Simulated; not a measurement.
Fr VII, 81 electrons, occupied as [Hg] 6p1 (the NIST ground configuration). Calculated with a radial shooting solver on a logarithmic mesh with Libxc functionals: Dirac Kohn-Sham, BLYP, spin-unpolarised, spherical densities, finite nucleus; open shells fill j = l - 1/2 first; Fermi nuclear charge, rms radius 5.6951 fm.

Radial electron density D(r) = 4 pi r^2 rho(r):

```
   r/bohr * D(r) (the largest magnitude, 166, reaches the edge; | marks zero)
 0.002515 |                 *
 0.003382 |                        *
 0.004511 |                               *
 0.006064 |                                     *
 0.008153 |                                          *
  0.01096 |                                          *
  0.01462 |                                        *
  0.01966 |                                     *
  0.02643 |                                         *
  0.03553 |                                                  *
  0.04739 |                                                      *
  0.06371 |                                               *
  0.08566 |                                           *
   0.1152 |                                                   *
   0.1536 |                                               *
   0.2065 |                                *
   0.2777 |                                  *
   0.3733 |                                 *
   0.5019 |                 *
   0.6694 |          *
      0.9 |        *
     1.21 |    *
    1.627 | *
     2.17 |*
    2.917 *
    3.922 *
```

D(r) has 4 maxima, at r = 0.00980, 0.0455, 0.127, 0.321 bohr, and minima at 0.0195, 0.0810, 0.227 bohr, inside which lie 2.04, 11.01, 30.07 electrons.

Cost: the run behind this needed 0.23 s of wall time on one thread (processor not recorded).
